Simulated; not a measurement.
Neutral flerovium, configuration [Rn] 5f14 6d10 7s2 7p2 (a chosen configuration; the ground configuration is not known).

Method: scalar-relativistic Kohn-Sham, TASK exchange with Perdew-Wang LDA correlation, spin-polarised, spherical densities, finite nucleus; open shells are filled with parallel spins first (spin-orbit coupling, left out, can overturn this in heavy ions); meta-GGA in the generalised Kohn-Sham scheme; Fermi nuclear charge, rms radius 6.1 fm (estimated from 0.836 A^(1/3) + 0.57 fm); computed with a radial shooting solver on a logarithmic mesh with Libxc functionals.

Energy parts (hartree):
part                        energy
total                  -49236.1788
kinetic                 66252.1133
electron-nucleus      -132197.1899
Hartree                 17409.2055
exchange-correlation     -700.3077

Orbitals (lengths in bohr, moments of r in powers of bohr; <r^-3> diverges for s and p1/2; r(max) is where P^2 peaks):
| orbital | occ. | eigenvalue (hartree) | <1/r> | <r^-3> | r(max) | <r^2> |
|---|---|---|---|---|---|---|
| 1s up | 1 | -7425.883 | 196.4 | - | 0.005008 | 0.0001318 |
| 1s down | 1 | -7425.883 | 196.4 | - | 0.005008 | 0.0001318 |
| 2s down | 1 | -1527.664 | 46.36 | - | 0.03307 | 0.001911 |
| 2s up | 1 | -1527.664 | 46.36 | - | 0.03307 | 0.001911 |
| 2p up | 3 | -1132.267 | 32.16 | 126700 | 0.03107 | 0.002036 |
| 2p down | 3 | -1132.267 | 32.16 | 126700 | 0.03107 | 0.002036 |
| 3s up | 1 | -412.2131 | 16.42 | - | 0.09616 | 0.01250 |
| 3s down | 1 | -412.2129 | 16.42 | - | 0.09616 | 0.01250 |
| 3p up | 3 | -306.8590 | 12.60 | 33670 | 0.1054 | 0.01528 |
| 3p down | 3 | -306.8588 | 12.60 | 33670 | 0.1054 | 0.01528 |
| 3d up | 5 | -245.1601 | 11.28 | 2865 | 0.08760 | 0.01312 |
| 3d down | 5 | -245.1600 | 11.28 | 2865 | 0.08760 | 0.01312 |
| 4s up | 1 | -119.3119 | 7.164 | - | 0.2134 | 0.05581 |
| 4s down | 1 | -119.3117 | 7.164 | - | 0.2134 | 0.05581 |
| 4p up | 3 | -85.16600 | 5.747 | 9884 | 0.2406 | 0.07164 |
| 4p down | 3 | -85.16569 | 5.747 | 9884 | 0.2407 | 0.07164 |
| 4d up | 5 | -61.63911 | 5.125 | 795.7 | 0.2436 | 0.07740 |
| 4d down | 5 | -61.63880 | 5.125 | 795.8 | 0.2436 | 0.07740 |
| 4f up | 7 | -40.10642 | 4.754 | 186.2 | 0.2049 | 0.06963 |
| 4f down | 7 | -40.10612 | 4.754 | 186.2 | 0.2049 | 0.06963 |
| 5s up | 1 | -31.72972 | 3.395 | - | 0.4249 | 0.2146 |
| 5s down | 1 | -31.72899 | 3.395 | - | 0.4249 | 0.2146 |
| 5p up | 3 | -20.30173 | 2.748 | 2859 | 0.4894 | 0.2911 |
| 5p down | 3 | -20.30107 | 2.748 | 2859 | 0.4894 | 0.2911 |
| 5d up | 5 | -11.62960 | 2.351 | 205.1 | 0.5375 | 0.3716 |
| 5d down | 5 | -11.62873 | 2.351 | 205.1 | 0.5375 | 0.3716 |
| 6s up | 1 | -6.16488 | 1.564 | - | 0.8359 | 0.8741 |
| 6s down | 1 | -6.16309 | 1.564 | - | 0.8359 | 0.8746 |
| 5f up | 7 | -3.69315 | 1.927 | 36.04 | 0.5880 | 0.5252 |
| 5f down | 7 | -3.69208 | 1.927 | 36.04 | 0.5879 | 0.5253 |
| 6p down | 3 | -2.97072 | 1.196 | 606.4 | 1.017 | 1.381 |
| 6p up | 3 | -2.96970 | 1.197 | 607.4 | 1.017 | 1.381 |
| 6d up | 5 | -0.66214 | 0.8397 | 26.92 | 1.292 | 2.805 |
| 6d down | 5 | -0.65477 | 0.8523 | 27.69 | 1.290 | 2.663 |
| 7s up | 1 | -0.63534 | 0.5873 | - | 1.893 | 5.546 |
| 7s down | 1 | -0.59186 | 0.6200 | - | 1.858 | 4.908 |
| 7p up | 2 | -0.14380 | 0.3684 | 48.72 | 2.806 | 13.41 |

The highest occupied level is 7p up at -3.913 eV. Spin moment in Bohr magnetons: 2.

The calculation behind this needed 0.43 s of wall time on one thread (processor not recorded).
